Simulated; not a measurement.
Ionisation ladder of erbium, from Er44+ to Er65+. Each ion is in the ground configuration listed by NIST, and IE = E(next ion) - E(this ion). All-electron calculation, scalar-relativistic Kohn-Sham, BLYP, spin-polarised, spherical densities, finite nucleus; open shells are filled with parallel spins first (spin-orbit coupling, left out, can overturn this in heavy ions); Fermi nuclear charge, rms radius 5.2516 fm. Program: a radial shooting solver on a logarithmic mesh with Libxc functionals.

\begin{tabular}{lrrrrrrrrr}
species & configuration & E (hartree) & IE, Delta-SCF (eV) & -e(HOMO) (eV) & HOMO & <r> HOMO (bohr) & IE, NIST (eV) & kind & error (eV) \\ \hline
Er44+ & [Ar] 3d6 & -11578.4452 & 3630.2 & 3574.0 & 3d down & 0.191 & 3624 & theory & +6.2 \\
Er45+ & [Ar] 3d5 & -11445.0390 & 3779.7 & 3721.3 & 3d up & 0.189 & 3742 & theory & +37.7 \\
Er46+ & [Ar] 3d4 & -11306.1380 & 3900.2 & 3841.3 & 3d up & 0.187 & 3916 & theory & -15.8 \\
Er47+ & [Ar] 3d3 & -11162.8082 & 4021.7 & 3962.4 & 3d up & 0.186 & 4038 & theory & -16.3 \\
Er48+ & [Ar] 3d2 & -11015.0124 & 4144.1 & 4084.4 & 3d up & 0.184 & 4170 & theory & -25.9 \\
Er49+ & [Ar] 3d1 & -10862.7185 & 4267.2 & 4207.2 & 3d up & 0.183 & 4294 & theory & -26.8 \\
Er50+ & [Ar] & -10705.9021 & 4714.2 & 4662.3 & 3p & 0.205 & 4639 & theory & +75.2 \\
Er51+ & [Ne] 3s2 3p5 & -10532.6584 & 4822.3 & 4770.7 & 3p down & 0.204 & 4748 & theory & +74.3 \\
Er52+ & [Ne] 3s2 3p4 & -10355.4423 & 4929.0 & 4878.1 & 3p down & 0.203 & 4866 & theory & +63.0 \\
Er53+ & [Ne] 3s2 3p3 & -10174.3050 & 5070.0 & 5016.2 & 3p up & 0.202 & 4978 & theory & +92.0 \\
Er54+ & [Ne] 3s2 3p2 & -9987.9866 & 5181.2 & 5127.7 & 3p up & 0.201 & 5329 & theory & -147.8 \\
Er55+ & [Ne] 3s2 3p1 & -9797.5825 & 5290.6 & 5238.2 & 3p up & 0.200 & 5455 & theory & -164.4 \\
Er56+ & [Ne] 3s2 & -9603.1583 & 5712.5 & 5665.5 & 3s & 0.204 & 5695 & theory & +17.5 \\
Er57+ & [Ne] 3s1 & -9393.2296 & 5832.8 & 5784.5 & 3s up & 0.203 & 5815 & theory & +17.8 \\
Er58+ & [Ne] & -9178.8794 & 13214.8 & 13070.7 & 2p & 0.0751 & 12918 & theory & +296.8 \\
Er59+ & [He] 2s2 2p5 & -8693.2453 & 13512.5 & 13369.3 & 2p down & 0.0747 & 13217 & theory & +295.5 \\
Er60+ & [He] 2s2 2p4 & -8196.6703 & 13805.1 & 13665.0 & 2p down & 0.0742 & 13548 & theory & +257.1 \\
Er61+ & [He] 2s2 2p3 & -7689.3408 & 14201.9 & 14051.8 & 2p up & 0.0736 & 13855 & theory & +346.9 \\
Er62+ & [He] 2s2 2p2 & -7167.4319 & 14509.4 & 14360.3 & 2p up & 0.0731 & 15146 & theory & -636.6 \\
Er63+ & [He] 2s2 2p1 & -6634.2195 & 14811.3 & 14665.7 & 2p up & 0.0727 & 15511 & theory & -699.7 \\
Er64+ & [He] 2s2 & -6089.9136 & 16008.1 & 15895.9 & 2s & 0.0826 & 15971 & theory & +37.1 \\
Er65+ & [He] 2s1 & -5501.6283 & 16309.1 & 16194.1 & 2s up & 0.0822 & 16274.6 & theory & +34.6 \\
\end{tabular}

Reference values: NIST Atomic Spectra Database (exp. = measured, semi-emp. = semi-empirical, theory = theoretical value adopted there). The ionisation energy per charge of the ion left behind rises most, in proportion, at Er58+ ([Ne]), from 100.56 to 223.98 eV. Open shells are spherical and high-spin; term and fine-structure splittings are not resolved. Spin-orbit splitting is averaged out at the scalar-relativistic level.

Time and hardware: 23 timed runs behind this took 0.04 to 0.14 s of wall time each (median 0.11 s), on one thread (processor not recorded).
